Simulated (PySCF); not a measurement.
C$_{3}$H$_{7}$O$_{2}$, charge -1, singlet, at a GFN2-xTB geometry (a state made from the parent by changing its charge) (in this run its highest filled SCF level lies above zero, so its values depend strongly on the basis, on diffuse functions most of all). Base run: B3LYP/3-21G run with PySCF.

Input for PySCF:
```python
from pyscf import gto, scf, dft

mol = gto.M(
    atom='''
C     1.97773645    0.37732039    0.06576678
O     1.17788326   -0.60494902   -0.51743340
C    -0.19546229   -0.21479237   -0.66583173
C    -1.02995615    0.04689024    0.64236821
O    -2.29363174    0.24498665    0.40611482
H     1.89310648    1.33391365   -0.47278045
H     1.71951790    0.55392028    1.11650170
H     3.01068901    0.02232612    0.00599687
H    -0.66224896   -1.04470813   -1.20093556
H    -0.24875420    0.68322052   -1.30180775
H    -0.79392121   -0.85256159    1.31869963
H    -0.50630936    0.92707848    1.17105472
''',
    basis='3-21g',
    charge=-1,
    verbose=4,
)

mf = dft.RKS(mol)
mf.xc = 'b3lyp'
mf.kernel()
mf.analyze()
```

Variants of this job, named by their change:

```tsv
change	E (Eh)	HOMO (eV)	HOMO-LUMO gap (eV)	core-seconds (rough)
base	-267.40986	2.43	5.00	10
functional = r2scan	-267.26076	3.23	3.93	20
functional = revpbe	-267.31997	3.61	3.28	10
functional = b3lyp; dispersion = d3zero	-267.41688	2.43	5.00	9
functional = blyp	-267.30250	3.76	3.10	10
functional = pbe0; dispersion = d4	-267.11187	2.11	5.61	10
functional = hf	[?]	[?]	[?]	0.9
functional = m062x	-267.28288	0.60	7.96	10
functional = scan	-267.29631	3.24	3.90	10
functional = b3lyp5	-267.25489	2.53	5.00	10
functional = mn12l	-266.97654	2.86	4.28	10
functional = pbe	-267.08477	3.59	3.20	10
functional = blyp; dispersion = d4	-267.32089	3.76	3.10	10
```

**Question.** Complete the blanks.

**Answer.** 
- functional = hf, E (Eh): -265.80231
- functional = hf, HOMO (eV): -1.75
- functional = hf, HOMO-LUMO gap (eV): 13.07

Totals shift with the method and basis; they matter in differences.
